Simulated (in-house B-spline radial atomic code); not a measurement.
# Ionising Rf¹⁰⁺ with different functionals

Computed with an all-electron radial atomic-structure program (B-spline basis): four-component Dirac-Coulomb Hamiltonian, Fermi nucleus of rms radius 5.95324 fm, spin-restricted, spherical fractional occupations for the functionals. The ionisation energy is the difference of two self-consistent energies, [Rn] 5f8 → [Rn] 5f7, without Breit or QED terms; ε is the level of the shell that loses the electron (mean over j). The electron is taken from both j subshells in proportion to 2j + 1, so the result is a j average, not the step between ground levels.

Hybrids are left out here: with spherical fractional occupations of an open shell their exact exchange keeps a self-interaction that integer-occupation calculations don't have.

```tsv
method	rung	ΔSCF (eV)	-ε(5f) (eV)
LDA VWN5	LDA	?	?
relativistic LDA	LDA	198.10	185.84
LDA PW92	LDA	197.78	185.52
LDA exchange-only	LDA	195.59	183.34
PBE	GGA	197.55	185.29
PBEsol	GGA	197.58	185.32
BLYP	GGA	?	?
RPBE	GGA	197.53	185.26
PW91	GGA	197.64	185.38
BP86	GGA	197.63	185.37
AM05	GGA	197.64	185.38
OLYP	GGA	198.56	186.26
```

What does BLYP give?

ΔSCF 197.17 eV, and -ε(5f) = 184.91 eV.

What does LDA VWN5 give?

ΔSCF 197.80 eV, and -ε(5f) = 185.54 eV.

How do they compare with the NIST value?

NIST lists 193 eV ± 2.4 (tabulated theory, ground level to ground level). Errors run from +2.59 to +5.56 eV. The correlated functionals all miss on the same side by more than they spread, so the cause is common to them (Breit-QED terms, spin polarisation, the choice among j levels, multiplet and fine-structure energies, or a listed next ion that isn't the cheapest removal here) and closeness doesn't rank the functionals.

Run times: 12 timed runs behind this took 2.3 to 2.8 s of wall time each (median 2.5 s), on one thread (processor not recorded).
